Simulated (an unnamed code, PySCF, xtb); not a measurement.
Isomers of C3H4S3. Gas-phase values, no solvent. One relaxed conformer stands for each flexible species; it need not be the lowest. Strings in code marks are SMILES.

Quantity: electronic energy of isomers of C3H4S3 relative to `SC1=CCSS1` (H–S–C–S torsion 48°), in kcal/mol. The restricted reference of `SC1=CS[C@@H]1S`, `S=CCSC=S`, `C1=CSSCS1`, `S=C1CS[C@@H]1S`, `S=CC(=S)CS` and `SC1=CCSS1` is unstable towards unrestricted orbitals.

Level 1: frozen-core CCSD(T)/cc-pVTZ // PBE-D3(BJ)/def2-TZVP (unnamed code)
Level 2: PBE-D3(BJ)/def2-TZVP (PySCF)
Level 3: HF/cc-pVTZ // PBE-D3(BJ)/def2-TZVP (unnamed code)
Level 4: GFN2-xTB (xtb)

```csv
species,level 1,level 2,level 3,level 4
`S=CC(=S)CS`,13.8,17.9,16.3,27.9
`C1=CSSCS1`,0.10,-2.95,0.96,3.22
`S=C1CS[C@@H]1S` (S–C–S–H torsion 87°),15.0,16.7,17.4,22.8
`S=CCSC=S`,14.8,16.0,15.4,34.4
`C=CC1SSS1` (C–C–C–S torsion 125°),17.5,19.4,16.6,10.4
`SSC1=C[C@@H]1S`,45.8,42.6,43.7,44.9
`C1CC12SSS2`,25.8,24.8,26.7,4.90
"`SC1=CS[C@@H]1S` (H–S–C–C torsion -7°, S–C–S–H torsion -61°)",19.3,20.2,20.9,25.8
```
